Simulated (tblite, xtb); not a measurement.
H2Al2F4O2, singlet, geometry from GFN2-xTB (such geometries of metal compounds can be far from the true shape). Base run: GFN1-xTB (xtb).

The xtb input:
```
$ xtb mol.xyz --gfn 1 --json

# file mol.xyz
10

Al     1.32132977     0.15155111    -0.00433583
Al    -1.32132977    -0.15155111     0.00433583
O     -0.13922534     1.21389574     0.00107476
H     -0.24817498     2.16381979     0.00191581
F      2.10252765     0.23987799     1.43125688
F      2.09292364     0.24132309    -1.44502389
O      0.13922534    -1.21389574    -0.00107476
H      0.24817498    -2.16381979    -0.00191581
F     -2.09292364    -0.24132309     1.44502389
F     -2.10252765    -0.23987799    -1.43125688
```

Programs used: tblite, xtb; a row that names a program was run with it.

Each row names what was changed in the base input (with any setting that the change needs).

```
change                                                         ΔE vs base (kcal/mol)  HOMO-LUMO gap (eV)  G_solv (kcal/mol)  SCF cycles
-------------------------------------------------------------  ---------------------  ------------------  -----------------  ----------
base                                                                           0.000                5.58                  -           8
alpb = toluene                                                                 -7.34                5.66              -7.50           8
etemp = 10000                                                                  -9.72                5.75                  -           8
file = coord                                                                   0.000                5.58                  -           8
etemp = 1000                                                                   0.000                5.58                  -           8
program = tblite; method = gfn1; option = --grad                               0.000                   -                  -           -
program = tblite; method = gfn1                                                0.000                   -                  -           -
program = tblite; method = gfn1; option = (--efield, 0,0,0.1)                 -0.039                   -                  -           -
gbsa = thf                                                                    -17.98                5.74             -18.76           8
alpb = ether                                                                  -16.22                5.71             -17.14           8
```

ALPB and GBSA are two models with their own fitted parameters for each solvent, which aren't always the measured dielectric constant.
